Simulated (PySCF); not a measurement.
C$_{8}$H$_{14}$Pt, charge -1, doublet, at the geometry of the source list (the multiplicity is a formal guess) (core potentials on Pt); DF-PBE/def2-SV(P) (PySCF).

PySCF was given this input:
```python
from pyscf import gto, scf, dft

mol = gto.Mole()
mol.atom = '''
    Pt    0.16180000    0.05100000    0.01550000
    C    -1.39160000   -1.62860000    0.38650000
    C    -1.37300000   -1.34080000   -1.00580000
    C    -1.84130000   -0.01870000   -1.17920000
    C    -2.10100000    0.53040000    0.09820000
    C    -1.84340000   -0.47870000    1.06440000
    H    -1.23010000   -2.59980000    0.82940000
    H    -1.21520000   -2.06330000   -1.79310000
    H    -2.05930000    0.45690000   -2.12360000
    H    -2.59460000    1.47210000    0.28690000
    H    -2.07700000   -0.41960000    2.11710000
    C     0.96750000    1.21530000    1.51580000
    H     0.85600000    0.66300000    2.45400000
    H     0.37610000    2.13480000    1.57180000
    H     2.01590000    1.48720000    1.39820000
    C     1.14640000    1.26460000   -1.32800000
    H     0.61060000    2.21940000   -1.36410000
    H     1.07810000    0.77940000   -2.30750000
    H     2.19560000    1.46660000   -1.11470000
    C     1.86210000   -1.11470000    0.10710000
    H     1.87550000   -1.74680000   -0.78490000
    H     1.77310000   -1.75130000    0.99200000
    H     2.80770000   -0.57850000    0.16400000
'''
mol.basis = 'def2-sv(p)'
mol.ecp = {'Pt': 'def2-sv(p)'}
mol.charge = -1
mol.spin = 1
mol.verbose = 5
mol.build()

mf = dft.UKS(mol)
mf.xc = 'pbe'
mf = mf.density_fit(auxbasis='def2-universal-jkfit')
mf.kernel()
mf.analyze()
```

It wrote (shortened):

```
PySCF version 2.14.0

[INPUT] verbose = 5
[INPUT] max_memory = 4000
[INPUT] num. atoms = 23
[INPUT] num. electrons = 81
[INPUT] charge = -1
[INPUT] spin (= nelec alpha-beta = 2S) = 1
[INPUT] symmetry False subgroup None
[INPUT] Mole.unit = angstrom
[INPUT] Symbol           X                Y                Z      unit          X                Y                Z       unit  Magmom
[...]
[INPUT] ---------------- BASIS SET ----------------
[INPUT] l, kappa, [nprim/nctr], expnt,             c_1 c_2 ...
[INPUT] C
[...]
                                186.29004992      0.040638409211
                                42.251176346      0.18025593888
                                11.676557932      0.46315121755
                                3.5930506482      0.44087173314
[...]
                                2.0103545142      0.21117025112
                                0.54771004707     0.51328172114
[...]
[INPUT] H
[...]
                                1.9622572         0.13796524
                                0.44453796        0.47831935
[...]
[INPUT] Pt
[...]
                                13.89244          0.91402161377
[...]
                                7.2               -0.95441807252
                                1.5588402917      0.5714049032
                                0.7323040218      0.49508234268
[...]
                                2.1980241252      0.21158360681
                                0.93629991261     0.46533857641
                                0.3716002816      0.41129165525
[...]
nuclear repulsion = 600.603690552477
number of shells = 87
number of NR pGTOs = 298
number of NR cGTOs = 165
basis = def2-sv(p)
ecp = {'Pt': 'def2-sv(p)'}

******** <class 'pyscf.df.df_jk.DFUKS'> ********
method = DFUKS
initial guess = minao
damping factor = 0
level_shift factor = 0
DIIS = <class 'pyscf.scf.diis.CDIIS'>
diis_start_cycle = 1
diis_space = 8
diis_damp = 0
SCF conv_tol = 1e-09
SCF conv_tol_grad = None
SCF max_cycles = 50
direct_scf = False
number electrons alpha = 41  beta = 40
XC library pyscf.dft.libxc version 7.1.2
    S. Lehtola, C. Steigemann, M. J. T. Oliveira, and M. A. L. Marques,  SoftwareX 7, 1–5 (2018)
XC functionals = pbe
    J. P. Perdew, K. Burke, and M. Ernzerhof,  Phys. Rev. Lett. 77, 3865 (1996)
    J. P. Perdew, K. Burke, and M. Ernzerhof,  Phys. Rev. Lett. 78, 1396 (1997)
    J. P. Perdew, K. Burke, and M. Ernzerhof,  Phys. Rev. Lett. 77, 3865 (1996)
    J. P. Perdew, K. Burke, and M. Ernzerhof,  Phys. Rev. Lett. 78, 1396 (1997)
radial grids:
    Treutler-Ahlrichs [JCP 102, 346 (1995); DOI:10.1063/1.469408] (M4) radial grids

becke partition: Becke, JCP 88, 2547 (1988); DOI:10.1063/1.454033
pruning grids: <function nwchem_prune>
grids dens level: 3
symmetrized grids: False
atomic radii adjust function: <function treutler_atomic_radii_adjust>
small_rho_cutoff = 0
Set gradient conv threshold to 3.16228e-05
Density of valence part of ANO basis will be used as initial guess for Pt
atom Pt rad-grids = 100, ang-grids = [ 50  50  50  50  50  50  50  50  50  50  50  50  50  50  50  50  50  50
  50  50  50  50  50  50  50  50  50  50  86  86  86  86  86  86  86  86
  86  86  86  86  86  86  86  86 350 350 350 350 350 350 350 350 350 350
 350 434 434 434 434 434 434 434 434 434 434 434 434 434 434 434 434 434
 434 434 434 434 434 434 350 350 350 350 350 350 350 350 350 350 350 350
 350 350 350 350 350 350 350 350 350 350]
atom C rad-grids = 75, ang-grids = [ 50  50  50  50  50  50  50  50  50  50  50  50  50  50  50  50  50  50
  50  50  50  50  86  86  86  86  86  86  86  86  86  86 266 266 266 266
 266 266 302 302 302 302 302 302 302 302 302 302 302 302 302 302 302 302
 302 302 302 302 266 266 266 266 266 266 266 266 266 266 266 266 266 266
 266 266 266]
atom H rad-grids = 50, ang-grids = [ 50  50  50  50  50  50  50  50  50  50  50  50  50  50  50  86  86  86
  86 266 266 266 266 266 302 302 302 302 302 302 302 302 302 302 302 302
 302 266 266 266 266 266 266 266 266 266 266 266 266 266]
tot_boxes 4896, boxes in each direction [16 15 14]
Padding 4 grids
tot grids = 274568
nelec by numeric integration = [39.34755428 39.34755428]
num shells = 329, num cGTOs = 1079
E1 = -1777.0528801618298  E2 = 755.5171361009376  Ecoul = 814.2979117223038  Exc = -58.78077562136619
init E= -420.932053508415
cond(S) = 13026.00629121295

  alpha mo_energy =
[-1.03036105e+01 -1.03034544e+01 -1.03033392e+01 -1.02757902e+01
 -1.02752539e+01 -1.02751800e+01 -1.02744244e+01 -1.02734678e+01
 -4.52679792e+00 -2.77951947e+00 -2.77401447e+00 -2.77392993e+00
 -1.23180401e+00 -1.04070414e+00 -1.03926147e+00 -1.02554409e+00
 -1.00574190e+00 -1.00493111e+00 -8.89681504e-01 -8.81909218e-01
 -8.81427240e-01 -8.61477162e-01 -8.61383963e-01 -8.28842489e-01
 -8.28673031e-01 -8.02265419e-01 -7.86449349e-01 -7.20146698e-01
 -7.19841883e-01 -7.19744778e-01 -7.06323167e-01 -7.05558570e-01
 -7.05416218e-01 -6.96782130e-01 -6.95678087e-01 -6.87093978e-01
 -6.86939900e-01 -6.80712389e-01 -5.97318922e-01 -5.95892611e-01
 -4.94229585e-01 -4.92941719e-01 -3.50285971e-01 -3.49831476e-01
 -3.10527473e-01 -2.38203094e-01 -2.13749709e-01 -2.12052310e-01
 -2.01614262e-01 -1.91466284e-01 -1.80637984e-01 -1.79423053e-01
 -1.49400842e-01 -1.48106055e-01 -1.45698313e-01 -1.38876560e-01
 -1.37726277e-01 -1.26685527e-01 -1.25487213e-01 -1.20727651e-01
 -1.19072850e-01 -1.13332427e-01 -9.39825537e-02 -9.20971723e-02
 -2.68036951e-02 -5.41236735e-03  4.75295884e-03  9.31582369e-03
  1.11960542e-02  4.54010767e-02  5.60391662e-02  5.94140045e-02
  6.15699788e-02  1.03686244e-01  1.10789162e-01  1.19405353e-01
  1.49430070e-01  1.58146141e-01  1.63012469e-01  1.79131517e-01
  1.79722258e-01  1.99563801e-01  2.03853145e-01  2.04868787e-01
  2.58453444e-01  2.87181741e-01  3.01876975e-01  3.13577742e-01
  3.17803089e-01  3.25531510e-01  3.28618015e-01  3.37879817e-01
  3.50705638e-01  3.52434816e-01  3.60502598e-01  3.62948301e-01
  3.68103403e-01  3.69012543e-01  3.72752484e-01  3.80705121e-01
[...]
SCF not converged.
Total Energy =                        -431.870037902016179
[...]
spin_pop of  0 Pt 8s        0.00023
spin_pop of  0 Pt 9s        0.00001
spin_pop of  0 Pt 10s       -0.00003
spin_pop of  0 Pt 5px       0.00195
spin_pop of  0 Pt 5py       0.02253
spin_pop of  0 Pt 5pz       0.00303
spin_pop of  0 Pt 6px       0.00096
spin_pop of  0 Pt 6py       0.00995
spin_pop of  0 Pt 6pz       0.00144
spin_pop of  0 Pt 7px       0.00018
spin_pop of  0 Pt 7py       0.00323
spin_pop of  0 Pt 7pz       0.00056
spin_pop of  0 Pt 5dxy      0.01368
spin_pop of  0 Pt 5dyz      0.04307
spin_pop of  0 Pt 5dz^2     0.07465
spin_pop of  0 Pt 5dxz      0.23165
spin_pop of  0 Pt 5dx2-y2    0.01112
spin_pop of  0 Pt 6dxy      0.00198
spin_pop of  0 Pt 6dyz      0.00142
spin_pop of  0 Pt 6dz^2     0.00345
spin_pop of  0 Pt 6dxz      0.01047
spin_pop of  0 Pt 6dx2-y2    0.00100
spin_pop of  1 C 1s        0.00000
spin_pop of  1 C 2s        0.00104
spin_pop of  1 C 3s        0.00636
spin_pop of  1 C 2px       0.05391
spin_pop of  1 C 2py       0.00598
spin_pop of  1 C 2pz       0.00163
spin_pop of  1 C 3px      -0.00023
spin_pop of  1 C 3py       0.00017
spin_pop of  1 C 3pz       0.00002
spin_pop of  1 C 3dxy      0.00094
spin_pop of  1 C 3dyz      0.00001
spin_pop of  1 C 3dz^2     0.00048
spin_pop of  1 C 3dxz      0.00020
spin_pop of  1 C 3dx2-y2    0.00020
spin_pop of  2 C 1s        0.00000
spin_pop of  2 C 2s       -0.00141
spin_pop of  2 C 3s        0.00095
spin_pop of  2 C 2px       0.00280
spin_pop of  2 C 2py      -0.00322
spin_pop of  2 C 2pz      -0.00054
spin_pop of  2 C 3px       0.00003
spin_pop of  2 C 3py       0.00006
spin_pop of  2 C 3pz       0.00014
spin_pop of  2 C 3dxy      0.00041
spin_pop of  2 C 3dyz     -0.00000
spin_pop of  2 C 3dz^2     0.00008
spin_pop of  2 C 3dxz      0.00007
spin_pop of  2 C 3dx2-y2   -0.00000
spin_pop of  3 C 1s       -0.00000
spin_pop of  3 C 2s        0.00646
spin_pop of  3 C 3s        0.00295
spin_pop of  3 C 2px       0.09279
spin_pop of  3 C 2py       0.02357
spin_pop of  3 C 2pz       0.00404
spin_pop of  3 C 3px       0.00052
spin_pop of  3 C 3py      -0.00002
spin_pop of  3 C 3pz       0.00045
spin_pop of  3 C 3dxy      0.00018
spin_pop of  3 C 3dyz      0.00002
spin_pop of  3 C 3dz^2     0.00003
spin_pop of  3 C 3dxz      0.00020
spin_pop of  3 C 3dx2-y2    0.00034
spin_pop of  4 C 1s        0.00000
spin_pop of  4 C 2s        0.00004
spin_pop of  4 C 3s        0.01201
spin_pop of  4 C 2px      -0.01377
spin_pop of  4 C 2py      -0.00339
spin_pop of  4 C 2pz      -0.00260
spin_pop of  4 C 3px       0.00635
spin_pop of  4 C 3py       0.00024
spin_pop of  4 C 3pz       0.00009
spin_pop of  4 C 3dxy      0.00031
spin_pop of  4 C 3dyz      0.00002
spin_pop of  4 C 3dz^2     0.00075
spin_pop of  4 C 3dxz      0.00001
spin_pop of  4 C 3dx2-y2    0.00094
spin_pop of  5 C 1s       -0.00000
spin_pop of  5 C 2s        0.00257
spin_pop of  5 C 3s        0.00216
spin_pop of  5 C 2px       0.00760
spin_pop of  5 C 2py       0.00672
spin_pop of  5 C 2pz       0.00126
spin_pop of  5 C 3px       0.00391
spin_pop of  5 C 3py      -0.00003
spin_pop of  5 C 3pz       0.00005
spin_pop of  5 C 3dxy      0.00002
spin_pop of  5 C 3dyz      0.00001
spin_pop of  5 C 3dz^2     0.00000
spin_pop of  5 C 3dxz     -0.00001
spin_pop of  5 C 3dx2-y2    0.00012
spin_pop of  6 H 1s       -0.00028
spin_pop of  6 H 2s        0.00148
spin_pop of  7 H 1s        0.00038
spin_pop of  7 H 2s        0.00018
spin_pop of  8 H 1s       -0.00452
spin_pop of  8 H 2s        0.00113
spin_pop of  9 H 1s        0.00021
spin_pop of  9 H 2s        0.00154
spin_pop of  10 H 1s       -0.00186
spin_pop of  10 H 2s        0.00005
spin_pop of  11 C 1s       -0.00000
spin_pop of  11 C 2s        0.00269
spin_pop of  11 C 3s       -0.00024
spin_pop of  11 C 2px       0.00321
spin_pop of  11 C 2py       0.00487
spin_pop of  11 C 2pz       0.00265
spin_pop of  11 C 3px      -0.00017
spin_pop of  11 C 3py      -0.00036
spin_pop of  11 C 3pz      -0.00003
spin_pop of  11 C 3dxy      0.00005
spin_pop of  11 C 3dyz     -0.00002
spin_pop of  11 C 3dz^2    -0.00004
spin_pop of  11 C 3dxz     -0.00002
spin_pop of  11 C 3dx2-y2   -0.00002
spin_pop of  12 H 1s       -0.00254
spin_pop of  12 H 2s        0.00076
spin_pop of  13 H 1s       -0.00263
spin_pop of  13 H 2s        0.00018
spin_pop of  14 H 1s       -0.00302
spin_pop of  14 H 2s        0.00012
spin_pop of  15 C 1s       -0.00000
spin_pop of  15 C 2s        0.02220
spin_pop of  15 C 3s       -0.00013
spin_pop of  15 C 2px       0.02044
spin_pop of  15 C 2py       0.04246
spin_pop of  15 C 2pz       0.04806
spin_pop of  15 C 3px       0.00269
spin_pop of  15 C 3py       0.00117
spin_pop of  15 C 3pz       0.00128
spin_pop of  15 C 3dxy      0.00014
spin_pop of  15 C 3dyz      0.00035
spin_pop of  15 C 3dz^2     0.00009
spin_pop of  15 C 3dxz      0.00012
spin_pop of  15 C 3dx2-y2    0.00003
spin_pop of  16 H 1s       -0.00228
spin_pop of  16 H 2s        0.00053
spin_pop of  17 H 1s       -0.00208
spin_pop of  17 H 2s        0.00237
spin_pop of  18 H 1s       -0.00409
spin_pop of  18 H 2s        0.00165
spin_pop of  19 C 1s       -0.00000
spin_pop of  19 C 2s        0.03315
spin_pop of  19 C 3s        0.00007
spin_pop of  19 C 2px       0.08869
spin_pop of  19 C 2py       0.05497
spin_pop of  19 C 2pz       0.00273
spin_pop of  19 C 3px       0.00837
spin_pop of  19 C 3py       0.00015
spin_pop of  19 C 3pz      -0.00024
spin_pop of  19 C 3dxy      0.00118
spin_pop of  19 C 3dyz     -0.00005
spin_pop of  19 C 3dz^2     0.00035
spin_pop of  19 C 3dxz     -0.00003
spin_pop of  19 C 3dx2-y2   -0.00005
spin_pop of  20 H 1s        0.00207
spin_pop of  20 H 2s        0.00415
spin_pop of  21 H 1s        0.00228
spin_pop of  21 H 2s        0.00230
spin_pop of  22 H 1s       -0.00113
spin_pop of  22 H 2s        0.00309
In total            41.00000 | 40.00000

WARN: System has nonzero charge -1; the dipole moment is origin-dependent.
Location of origin: [0. 0. 0.]

Dipole moment(X, Y, Z, Debye): -2.16124,  1.12341,  0.76884
```

Convergence was not reached.
